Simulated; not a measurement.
Which isomer of ClFGeH3Sn gives these data?

These gas-phase data were calculated for one isomer of ClFGeH3Sn at r2SCAN-D4/def2-SVP (harmonic, unscaled wavenumbers; equilibrium rotational constants with average atomic masses):

| Item | Value |
| --- | --- |
| rotational constants | 3.172, 0.8372, 0.7164 GHz |
| all wavenumbers above 1500 cm⁻¹ | 2131, 1886, 1850 |

Candidates:

(1) `[F][Ge@H]([Cl])[SnH2]`, a doublet
(2) `[F][Sn]([Cl])[GeH3]`, a doublet
(3) `[F][GeH2][SnH][Cl]`, a doublet

**Question.** Which candidate do the data belong to?

**Answer.** Candidate (1). The band at 1886 cm⁻¹ lies where the Sn–H stretch is expected; (2) has no mode between 1650 and 2000 cm⁻¹. 1 mode lies between 1900 and 2250 cm⁻¹, one for each Ge–H bond, while (3) has 2.

The same quantities for all candidates:

```tsv
	rotational constants (GHz)	wavenumbers above 1500 cm⁻¹	E above the lowest, r2SCAN-D4/def2-SVP (kcal/mol)
(1)	3.172, 0.8372, 0.7164	2131, 1886, 1850	10.3
(2)	2.406, 0.9651, 0.7885	2178, 2177, 2147	0.0
(3)	3.316, 0.8663, 0.6977	2155, 2114, 1794	6.4
```

Each candidate is one conformer. Open shells are spin-unrestricted. Atoms past krypton carry core potentials. Programs: an electronic-structure code.

Time and hardware: 6 timed runs behind this (inputs of 7 atoms) took 1.8 to 4.2 min of wall time each (median 3.1 min), on 2 threads of Arm Neoverse V2. Launch command: `dft run input.yaml --threads 2 --pin off --max-ram 4350MiB --events-out events.jsonl --progress --plain --runs-dir runs`. The hosts were shared, so the times are rough. The program was a development build.
